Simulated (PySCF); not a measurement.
# Nuclear quadrupole coupling in `P[SiH2][C@H]1C=C(Cl)C1`

C4H8ClPSi.
SMILES with atom numbers: `[PH2:1][SiH2:2][C@H:3]1[CH:4]=[C:5]([Cl:6])[CH2:7]1` (hydrogens: H8, H9 on P1; H10, H11 on Si2; H12 on C3; H13 on C4; H14, H15 on C7)

Structure used (GFN2-xTB), in Å, numbered top down from 1:
```xyz
15
C4H8ClPSi angstrom
P      2.605    0.718    1.399
Si     1.366   -0.452   -0.054
C     -0.415   -0.420    0.620
C     -1.131    0.899    0.485
C     -2.044    0.398   -0.344
Cl    -3.379    1.045   -1.193
C     -1.503   -0.999   -0.324
H      2.226    1.961    0.922
H      3.750    0.702    0.624
H      1.371    0.073   -1.424
H      1.855   -1.835   -0.066
H     -0.459   -0.832    1.630
H     -0.943    1.867    0.907
H     -1.144   -1.376   -1.280
H     -2.158   -1.739    0.131
```

Field gradients from the PBE0/pcSseg-1 density (PySCF, non-relativistic), principal values in atomic units, ordered |Vxx| ≤ |Vyy| ≤ |Vzz|:

| atom | Vxx | Vyy | Vzz |
| --- | --- | --- | --- |
| Cl6 | -1.6702 | -2.0593 | 3.7295 |

Q: Find the asymmetry η = (Vxx − Vyy)/Vzz and the couplings χ = eQV/h (234.96 MHz × Q in barn × V in au), with Q(35Cl) = −0.0817 b.

A: 
```json
{"atom": "Cl6", "environment": "vinyl chlorine", "nucleus": "35Cl", "η": "0.10", "χzz (MHz)": "-71.59", "χxx (MHz)": "32.06", "χyy (MHz)": "39.53"}
```

Q: What is Vzz at Cl6 in SI units (1 au = 9.71736 × 10²¹ V/m²)?

A: 3.7295 au = 36.241 × 10²¹ V/m².

Q: And the gradient at the other heavy atoms, for which no coupling is worked out here?

A: 
| atom | environment | Vzz (au) | η |
| --- | --- | --- | --- |
| P1 | three-coordinate phosphorus | -0.980 | 0.37 |
| Si2 | SiH2 silicon | 0.198 | 0.59 |
| C3 | sp3 carbon bound to silicon | -0.101 | 0.47 |
| C4 | alkene CH carbon | 0.210 | 0.77 |
| C5 | vinylic C–Cl carbon | -0.362 | 0.77 |
| C7 | allylic carbon | -0.098 | 0.99 |

Q: What couplings would deuterons (Q(2H) = 0.00286 b) have in place of the hydrogens, at this geometry?

A: 
| atom | bonded to | bond length (Å) | Vzz (au) | η | χzz (kHz) |
| --- | --- | --- | --- | --- | --- |
| H8 | P1 | 1.384 | 0.2143 | 0.08 | 144 |
| H9 | P1 | 1.383 | 0.2157 | 0.07 | 145 |
| H10 | Si2 | 1.468 | 0.1598 | 0.01 | 107 |
| H11 | Si2 | 1.467 | 0.1602 | 0.01 | 108 |
| H12 | C3 | 1.091 | 0.3097 | 0.01 | 208 |
| H13 | C4 | 1.073 | 0.3448 | 0.05 | 232 |
| H14 | C7 | 1.088 | 0.3122 | 0.02 | 210 |
| H15 | C7 | 1.088 | 0.3130 | 0.00 | 210 |

One conformer (not necessarily the lowest) at the GFN2-xTB geometry, without solvent, vibrations or thermal averaging. GFN2-xTB bond lengths can be off by several hundredths of an ångström, more for odd bonds, and the gradients follow them. A larger basis could move these couplings by a tenth or more.

Cost: the PBE0/pcSseg-1 NMR shielding run behind this (15 atoms in its input) needed 37 s of wall time on one thread of Arm Neoverse V1, with a peak memory of 0.81 GiB. The host was shared, so the time is rough.
